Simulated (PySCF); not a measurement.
Finite-field polarisability of Ar²⁺ (argon, charge +2)

[Ne] 3s2 3p4, high-spin 3P determinant. Calculation: PySCF 2.14, in aug-cc-pVDZ-DK (5s4p2d, 27 functions); the spin-free X2C one-electron Hamiltonian (Gaussian nucleus). Frozen: [Ne]. Energy changes in a uniform field (μhartree):

| axis | F (au) | HF | MP2 | CCSD | CCSD(T) |
| --- | --- | --- | --- | --- | --- |
| x | 0.0065 | -100.817 | -99.107 | -98.707 | -98.777 |
| x | 0.013 | -403.278 | -396.443 | -394.847 | -395.127 |
| y | 0.0066 | -99.882 | -100.051 | -100.496 | -100.571 |
| y | 0.0132 | -399.560 | -400.240 | -402.020 | -402.322 |

By symmetry the remaining axis equals x.

(1) Derive α along x at CCSD(T) from the two fields.

(2) And the mean polarisability at each level?

A double-zeta set is small for polarisabilities.

Answers

(1) With ΔE = −αF²/2 − γF⁴/24, α = −(16 ΔE(F) − ΔE(2F))/(6F²) = 4.676 bohr³.

(2) The components xx, yy, zz at CCSD(T) are 4.676, 4.617, 4.676, the third axis being equal by symmetry to one of the two computed. Means: HF 4.710, MP2 4.659, CCSD 4.653, CCSD(T) 4.656 bohr³.
